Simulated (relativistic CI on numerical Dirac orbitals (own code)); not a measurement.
**Calculated levels, Md5+**

Computed by Dirac-Coulomb-Breit CI, separate exchange-only KLI orbitals for each configuration, model QED (radiative potential, 1s self-energy scaled to tabulated hydrogen-like ionisation energies), valence Slater integrals scaled by 0.85 (own radial code, finite nucleus).

Configurations in the expansion (outside the closed core [Rn]): 5f10.

The lowest level is 5f10 5I_8, with 72 % of that term; Hund's rules for 5f10 give 5I with J = 8, in agreement.

```tsv
No.	Configuration	Term	J	E (cm⁻¹)	%	Lifetime (s)
1	5f10	5I	8	0.0	72	
2	5f10	3G	5	13222.0	43	
3	5f10	5I	7	14612.4	87	8.14e-03
4	5f10	3D	2	15864.3	28	
5	5f10	5I	6	17137.6	40	1.36e+00
6	5f10	3F	4	22143.9	35	1.20e+01
7	5f10	3H	4	23892.8	23	8.94e-02
8	5f10	3K	8	24675.1	34	7.50e-03
9	5f10	5I	5	25122.3	43	2.22e-02
10	5f10	5G	6	27717.7	60	1.38e-02
11	5f10	5S	2	28031.3	46	3.89e-02
12	5f10	3G	4	28614.6	30	1.21e-02
13	5f10	5F	3	29842.1	62	2.29e-02
14	5f10	3D	1	30642.8	47	1.26e-02
15	5f10	5G	5	32189.6	40	1.54e-02
16	5f10	3L	9	32584.1	83	6.13e-02
17	5f10	3F	2	33882.7	44	2.30e-02
18	5f10	3K	7	34391.9	48	1.52e-02
19	5f10	5I	4	35957.7	26	1.17e-02
20	5f10	5G	3	37148.4	38	1.34e-02
21	5f10	3H	6	38414.9	50	4.16e-03
22	5f10	3M	10	38439.7	91	1.30e+00
23	5f10	5G	5	40819.7	31	6.65e-03
24	5f10	3K	6	40890.7	33	1.57e-02
25	5f10	5D	3	42706.8	33	1.49e-02
26	5f10	5F	2	44046.1	53	7.27e-03
27	5f10	3P	0	44390.5	73	1.27e-01
28	5f10	3G	5	44920.4	29	8.11e-03
29	5f10	1L	8	44964.9	44	3.96e-02
30	5f10	1G	4	45913.1	40	1.64e-02
31	5f10	3I	6	46679.9	43	1.25e-02
32	5f10	3P	1	46762.7	67	7.66e-03
33	5f10	3I	7	47056.6	38	7.99e-03
34	5f10	3G	3	47591.0	37	5.40e-03
35	5f10	3K	8	47657.2	33	4.82e-03
36	5f10	1D	2	48539.4	27	8.37e-03
37	5f10	3H	4	48588.5	27	5.09e-03
38	5f10	3F	2	50718.6	42	9.66e-03
39	5f10	5G	4	51568.4	61	4.61e-03
40	5f10	1D	2	51779.5	32	6.35e-03
41	5f10	3L	7	51907.7	41	1.01e-02
42	5f10	3G	4	52270.0	24	4.79e-03
43	5f10	3M	9	53212.2	83	9.77e-03
44	5f10	5D	1	53343.1	65	1.12e-02
45	5f10	3F	3	54456.9	32	1.21e-02
```

Energies count from the lowest computed level; lifetimes are radiative, by E1, M1, E2, M2 decay to levels of this space only; some are left blank where a channel outside the calculation adds to the decay or the decay crosses a small, uncertain gap.

The mean weight of the leading LS term, summed over parents, in these 45 levels is 46 %, and that of the leading jj configuration (from the same eigenvectors) 70 %, so jj coupling describes them better and the LS labels are nominal.

One configuration and one scale for all Slater integrals: terms of lower spin can come out thousands of cm⁻¹ low, and their order can be wrong.

LS names give the leading component of a level, which can be under half, so a name can repeat, a term be missing and a line seem to break the LS rules.

The calculation behind this took 0.47 s of wall time on one thread (processor not recorded).
